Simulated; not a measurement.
Species: Rf4+. Configuration: [Rn] 5f14.

Calculated with a radial shooting solver on a logarithmic mesh with Libxc functionals: scalar-relativistic Kohn-Sham, PBE, spin-unpolarised, spherical densities, finite nucleus; Fermi nuclear charge, rms radius 5.95 fm (estimated from 0.836 A^(1/3) + 0.57 fm).

Energy parts (eV):
total: -1046498.70
kinetic: 1308855.24
electron-nucleus: -2717145.30
Hartree: 377887.38
exchange-correlation: -16096.02

Orbitals (lengths in bohr, moments of r in powers of bohr; <r^-3> diverges for s and p1/2; r(90%) holds 90 % of the orbital's charge):
orbital  occ.  eigenvalue (eV)  <r^-3>  r(90%)   <1/r>
1s          2        -157684.4       -  0.0211   156.3
2s          2        -31018.18       -  0.0742   36.93
2p          6        -24451.09   81660  0.0752   28.35
3s          2        -8157.018       -   0.180   13.40
3p          6        -6382.232   20810   0.194   11.05
3d         10        -5128.282    2028   0.183   10.07
4s          2        -2251.065       -   0.374   5.874
4p          6        -1674.563    5831   0.414   4.963
4d         10        -1196.572   529.8   0.437   4.467
4f         14        -725.8867   123.3   0.436   4.123
5s          2        -562.4803       -   0.739   2.743
5p          6        -375.3502    1556   0.851   2.302
5d         10        -208.3977   120.3   0.997   1.942
5f         14         -56.2863   16.51    1.45   1.416
6s          2        -115.9676       -    1.61   1.176
6p          6         -71.4957   251.6    2.04  0.9081

The highest occupied level is 5f at -56.286 eV. Summed over all electrons, <r^2> = 42.74 bohr^2, which gives a Langevin (diamagnetic) susceptibility term of -33.9 x 10^-6 cm^3/mol.

Timing: the calculation behind this needed 0.18 s of wall time on one thread (processor not recorded).
